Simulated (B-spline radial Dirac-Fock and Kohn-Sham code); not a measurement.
X-ray emission lines of Cf⁷⁹⁺

System: the Cf⁷⁹⁺ ion, configuration [Ar] 3d1.

The run's input, task.json:

```json
{"items": [{
  "Z": 98,
  "q": 79,
  "cfg": [[1, 0, 2], [2, 0, 2], [2, 1, 6], [3, 0, 2], [3, 1, 6], [3, 2, 1]],
  "A": 251,
  "rrms": 5.8435,
  "do": ["binding"]
}]}
```

Command: `python xray_run.py task.json out`

The computed values come from an atomic code on a B-spline grid: Dirac-Fock energy differences between relaxed states, corrected for Breit and QED terms. A line energy is the difference of two single-hole energies; the list is a selection of electric-dipole transitions between resolved j subshells. Correlation energy is missing from these numbers.

```csv
line,energy (keV),wavelength (Å)
Kβ1 (K-M3),130.970,0.094666
Kβ3 (K-M2),129.567,0.095691
Kα1 (K-L3),115.270,0.10756
Kα2 (K-L2),109.988,0.11273
Lβ3 (L1-M3),21.829,0.56798
Lβ4 (L1-M2),20.426,0.60700
Lη (L2-M1),19.233,0.64464
Lℓ (L3-M1),13.950,0.88875
```
